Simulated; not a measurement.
Values are calculated unless marked as measured or tabulated.
Species: the tantalum ion Ta17+. Configuration: [Kr] 4d10 4f10. Level of theory: non-relativistic Kohn-Sham, LDA (Slater exchange, Perdew-Wang correlation), spin-polarised, spherical densities, point nucleus; open shells are filled with parallel spins first (spin-orbit coupling, left out, can overturn this in heavy ions); relativity is left out, which matters for an element this heavy (a radial shooting solver on a logarithmic mesh with Libxc functionals).

Local quantities along the radius. ELF = 1/(1 + alpha^2) is the electron localisation function; alpha = (tau - tau_W)/tau_unif compares the Pauli kinetic energy density with that of the uniform gas (summed over spins); r v_xc is r times the local exchange-correlation potential of spin up (hartree bohr); s = |grad rho|/(2 (3 pi^2)^(1/3) rho^(4/3)) is the reduced gradient.

r (bohr)	ELF	alpha	r v_xc	s
0.0008982	0.999	0.02260	-0.05542	0.3777
0.001029	0.999	0.02319	-0.06309	0.3801
0.001179	0.999	0.02388	-0.07176	0.3829
0.00134	0.999	0.02464	-0.08092	0.3858
0.001535	0.999	0.02561	-0.09184	0.3894
0.001745	0.999	0.02668	-0.1033	0.3933
0.001999	0.999	0.02805	-0.1169	0.3982
0.00229	0.999	0.02971	-0.1321	0.4037
0.002603	0.999	0.03159	-0.1479	0.4097
0.002982	0.999	0.03405	-0.1663	0.4171
0.003417	0.999	0.03710	-0.1866	0.4257
0.003883	0.998	0.04069	-0.2073	0.4350
0.004449	0.998	0.04551	-0.2311	0.4465
0.005097	0.997	0.05174	-0.2567	0.4599
0.005793	0.996	0.05939	-0.2821	0.4745
0.006637	0.995	0.07017	-0.3104	0.4925
0.007543	0.993	0.08390	-0.3378	0.5120
0.008642	0.989	0.1041	-0.3674	0.5359
0.009901	0.983	0.1329	-0.3967	0.5631
0.01125	0.971	0.1721	-0.4233	0.5916
0.01289	0.948	0.2336	-0.4500	0.6240
0.01477	0.904	0.3265	-0.4743	0.6562
0.01679	0.827	0.4569	-0.4945	0.6815
0.01923	0.699	0.6570	-0.5137	0.6943
0.02204	0.540	0.9236	-0.5318	0.6786
0.02504	0.411	1.197	-0.5504	0.6252
0.02869	0.337	1.404	-0.5755	0.5263
0.03261	0.334	1.413	-0.6079	0.4156
0.03736	0.399	1.227	-0.6532	0.3196
0.0428	0.515	0.9702	-0.7079	0.2740
0.04865	0.626	0.7722	-0.7632	0.2775
0.05574	0.702	0.6509	-0.8192	0.3151
0.06386	0.718	0.6262	-0.8659	0.3704
0.07258	0.673	0.6967	-0.8976	0.4224
0.08315	0.562	0.8830	-0.9196	0.4550
0.0945	0.439	1.131	-0.9371	0.4367
0.1083	0.370	1.305	-0.9666	0.3555
0.124	0.409	1.203	-1.019	0.2625
0.141	0.525	0.9504	-1.086	0.2294
0.1615	0.652	0.7299	-1.155	0.2663
0.1851	0.708	0.6428	-1.202	0.3518
0.2103	0.665	0.7100	-1.211	0.4491
0.241	0.495	1.010	-1.191	0.5208
0.2761	0.307	1.502	-1.175	0.4643
0.3138	0.282	1.594	-1.204	0.2882
0.3595	0.434	1.142	-1.290	0.1723
0.4086	0.622	0.7803	-1.382	0.1994
0.4681	0.725	0.6163	-1.444	0.3015
0.5363	0.736	0.5985	-1.442	0.4389
0.6095	0.681	0.6844	-1.377	0.6026
0.6983	0.545	0.9137	-1.249	0.8374
0.8	0.340	1.393	-1.080	1.180
0.9093	0.158	2.308	-0.9004	1.671
1.042	0.050	4.366	-0.7080	2.510
1.193	0.012	9.100	-0.5287	3.966
1.356	0.003	19.93	-0.3813	6.468
1.554	0.000	51.72	-0.2527	11.76
1.766	0.000	146.9	-0.1595	22.52
2.024	0.000	543.5	-0.08896	50.14
2.318	0.000	2587	-0.04380	127.2

On this mesh the ELF has minima near r = 0.033, 0.11, 0.31 bohr, which separate the shells, and maxima near 0.064 (0.72), 0.19 (0.71), 0.54 (0.74).

The calculation behind this took 0.24 s on one thread (processor not recorded).
